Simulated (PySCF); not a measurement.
CH5NSZn. Atoms are numbered in the order given.

```xyz
9

Zn     0.0926    -0.6712     0.0000
N     -0.2960    -2.4380     0.0000
H     -0.6578    -2.9050     0.8257
H     -0.6578    -2.9050    -0.8257
S      0.6602     1.4166     0.0000
C     -0.9942     2.1976     0.0000
H     -1.5751     1.9381     0.8971
H     -0.8390     3.2862     0.0000
H     -1.5751     1.9381    -0.8971
```

Geometry optimised at ωB97X-D3(BJ)/def2-SVP. The structure was generated by enumeration; whether it is a known compound was not checked. The values are those of a single conformer.

Method: PBE/def2-TZVP run with PySCF.

ESP charges are fitted to the potential on shells at 1.4 to 2.0 van der Waals radii. Atomic charges (e):

| atom | ESP fit | Löwdin | meta-Löwdin | Mulliken | IAO |
|---|---|---|---|---|---|
| Zn1 | 0.71 | 0.09 | 1.07 | 0.31 | 1.24 |
| N2 | -1.10 | -0.46 | -1.00 | -0.65 | -1.17 |
| H3 | 0.36 | 0.15 | 0.23 | 0.23 | 0.26 |
| H4 | 0.36 | 0.15 | 0.23 | 0.23 | 0.26 |
| S5 | -0.36 | 0.25 | -0.52 | -0.21 | -0.55 |
| C6 | -0.47 | -0.53 | -0.40 | -0.34 | -0.51 |
| H7 | 0.13 | 0.11 | 0.13 | 0.14 | 0.15 |
| H8 | 0.24 | 0.11 | 0.14 | 0.14 | 0.17 |
| H9 | 0.13 | 0.11 | 0.13 | 0.14 | 0.15 |
